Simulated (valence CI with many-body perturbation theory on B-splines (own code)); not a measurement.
## Level structure of Po²⁺

Method: configuration interaction combined with many-body perturbation theory (CI+MBPT): four valence electrons over a frozen Dirac-Fock core [Xe] 4f14 5d10, radial functions for each j: 11 s, 11 p, 10 d, 8 f, 5 g, 2 h, with the one-electron correlation potential Σ1 (screened to all orders), the two-electron term Σ2, the three-electron term Σ3, Breit, model QED; selected single and double excitations, second order for the rest, scaled by the run's own slope (own B-spline code, finite nucleus).

No measured levels were compared; by estimate levels hold to about 250 cm⁻¹ or 0.2 % of their energy and the worst to 1 %, as in measured heavy ions of charge 2 to 7. Among the levels kept, up to 640 cm⁻¹ of a level comes from second order outside the variational space, and about a tenth of that is noise between levels of different J, which matters for small intervals. The list stops below the first excitations out of the core.

Levels 46 to 90 of 98, with energies above the lowest level, (6s^2 6p1/2^2) J=0. "Leading %" is the weight of the configuration and term that name the level; weights of strongly mixed levels are sums over their largest components and can fall short. In the jj column 3d3/2^4 stands for four electrons in 3d with j = 3/2. Lifetimes count E1, E2, E3, M1 and M2 decay at the calculated energies, and are blank where another channel may lead or the interval is too uncertain; long ones can be off by a factor of two.

```tsv
No.	Configuration	Term	J	E (cm⁻¹)	Leading %	Leading jj	Second component	Lifetime
46	6s²6p7d	³P°	2	164367	39	6s^2 6p1/2 7d5/2 (89 %)	35 % 6s²6p7d ³D°	541 ps
47	6s²6p7d	³D°	1	164517	50	6s^2 6p1/2 7d3/2 (93 %)	28 % 6s²6p7d ¹P°	403 ps
48	6s²6p7d	³F°	3	164739	45	6s^2 6p1/2 7d5/2 (93 %)	27 % 6s²6p7d ¹F°	574 ps
49	6s6p³	¹D°	2	166057	38	6s 6p3/2^3 (53 %)	25 % 6s6p³ ³P°	137 ps
50	6s²6p7p	¹S	0	166908	41	6s^2 6p3/2 7p3/2 (54 %)	27 % 6s²6p8p ³P	4.44 ns
51	6s²6p8p	³D	1	167110	70	6s^2 6p1/2 8p1/2 (94 %)	22 % 6s²6p8p ¹P	15.5 ns
52	6s²6p8p	³P	0	169692	41	6s^2 6p1/2 8p1/2 (55 %)	29 % 6s²6p7p ¹S	7.39 ns
53	6s²6p8p	³P	1	170042	48	6s^2 6p1/2 8p3/2 (95 %)	27 % 6s²6p8p ³S	7.05 ns
54	6s²6p8p	³D	2	170310	49	6s^2 6p1/2 8p3/2 (94 %)	30 % 6s²6p8p ¹D	8.37 ns
55	6s²6p6f	¹F	3	175789	23	6s^2 6p1/2 6f5/2 (25 %)	22 % 5f6s²6p ¹F	2.77 ns
56	6s²6p6f	³G	3	176446	58	6s^2 6p1/2 6f5/2 (65 %)	19 % 6s²6p6f ³F	5.61 ns
57	6s²6p6f	³G	4	176617	37	6s^2 6p1/2 6f7/2 (82 %)	23 % 6s²6p6f ¹G	5.69 ns
58	6s²6p6f	³F	2	176826	40	6s^2 6p1/2 6f5/2 (75 %)	21 % 6s²6p6f ¹D	4.28 ns
59	5f6s²6p	³F	3	176876	21	5f5/2 6s^2 6p3/2 (51 %)	21 % 6s²6p6f ³D	2.44 ns
60	5f6s²6p	³F	4	177155	58	5f7/2 6s^2 6p3/2 (61 %)	34 % 5f6s²6p ³G	1.84 ns
61	5f6s²6p	³G	5	177531	92	5f7/2 6s^2 6p3/2 (92 %)		1.82 ns
62	6s6p³	¹P°	1	177817	50	6s 6p3/2^3 (73 %)	24 % 6s6p³ ³S°	98.1 ps
63	5f6s²6p	³D	3	179203	38	5f7/2 6s^2 6p3/2 (65 %)	29 % 5f6s²6p ³F	2.02 ns
64	5f6s²6p	³D	2	180104	49	5f5/2 6s^2 6p3/2 (76 %)	29 % 5f6s²6p ³F	1.90 ns
65	5g6s²6p	³F°	4	181046	54	5g9/2 6s^2 6p1/2 (92 %)	22 % 5g6s²6p ¹G°	2.77 ns
66	5g6s²6p	³H°	4	181068	69	5g7/2 6s^2 6p1/2 (92 %)	16 % 5g6s²6p ³G°	2.72 ns
67	5g6s²6p	³H°	5	181079	38	5g9/2 6s^2 6p1/2 (96 %)	32 % 5g6s²6p ¹H°	2.81 ns
68	5g6s²6p	³G°	3	181093	42	5g7/2 6s^2 6p1/2 (96 %)	31 % 5g6s²6p ¹F°	2.78 ns
69	5f6s²6p	³D	1	181352	93	5f5/2 6s^2 6p3/2 (93 %)		1.67 ns
70	6s²6p9s	³P°	0	181446	96	6s^2 6p1/2 9s (96 %)		1.38 ns
71	6s²6p9s	³P°	1	181557	64	6s^2 6p1/2 9s (96 %)	31 % 6s²6p9s ¹P°	1.14 ns
72	5f6s²6p	¹G	4	182145	59	5f5/2 6s^2 6p3/2 (55 %)	16 % 5f6s²6p ³G	3.04 ns
73	5f6s²6p	¹D	2	183093	58	5f7/2 6s^2 6p3/2 (84 %)	22 % 5f6s²6p ³D	1.96 ns
74	6s²6p8d	³F°	2	183198	72	6s^2 6p1/2 8d3/2 (95 %)	18 % 6s²6p8d ¹D°	2.76 ns
75	6s²6p8d	³D°	1	183894	49	6s^2 6p1/2 8d3/2 (94 %)	29 % 6s²6p8d ¹P°	923 ps
76	6s²6p8d	³P°	2	183946	45	6s^2 6p1/2 8d5/2 (95 %)	33 % 6s²6p8d ³D°	1.52 ns
77	6s²6p8d	³F°	3	183968	44	6s^2 6p1/2 8d5/2 (94 %)	30 % 6s²6p8d ¹F°	2.16 ns
78	6s²6p8s	³P°	2	186038	94	6s^2 6p3/2 8s (94 %)		803 ps
79	6s²6p9p	³D	1	186056	49	6s^2 6p1/2 9p1/2 (78 %)	24 % 6s²6p9p ¹P	3.29 ns
80	6s²6p8s	¹P°	1	186491	62	6s^2 6p3/2 8s (92 %)	30 % 6s²6p8s ³P°	503 ps
81	6s6p²7s	⁵P	1	186593	36	6s 6p1/2^2 7s (41 %)	25 % 6s²6p9p ³D	950 ps
82	6s²6p9p	³P	0	186658	63	6s^2 6p1/2 9p1/2 (92 %)	28 % 6s²6p9p ¹S	6.29 ns
83	6s²6p9p	³D	2	187764	48	6s^2 6p1/2 9p3/2 (95 %)	30 % 6s²6p9p ¹D	13.1 ns
84	6s²6p9p	³P	1	188296	32	6s^2 6p1/2 9p3/2 (63 %)	26 % 6s6p²7s ⁵P	1.62 ns
85	6s6p²6d	⁵F	1	189462	66	6s 6p1/2^2 6d3/2 (74 %)	16 % 6s6p²6d ³D	3.10 ns
86	6s²6p7f	³G	3	190138	66	6s^2 6p1/2 7f5/2 (92 %)	20 % 6s²6p7f ¹F	9.76 ns
87	6s6p²6d	⁵F	2	190274	25	6s^2 6p1/2 7f5/2 (38 %)	18 % 6s²6p7f ³F	2.33 ns
88	6s²6p7f	³D	3	190309	47	6s^2 6p1/2 7f7/2 (91 %)	30 % 6s²6p7f ³F	4.88 ns
89	6s²6p7f	³G	4	190593	40	6s^2 6p1/2 7f7/2 (93 %)	29 % 6s²6p7f ¹G	9.43 ns
90	6s²6p7d	¹D°	2	190621	41	6s^2 6p3/2 7d3/2 (82 %)	33 % 6s²6p7d ³D°	513 ps
```

Where two levels of one J and parity lie close, their mixing, g and order are uncertain.

Run time: the run behind this needed 6 min of wall time on one thread of Intel Xeon at 2.3 GHz. The host was shared with other jobs.
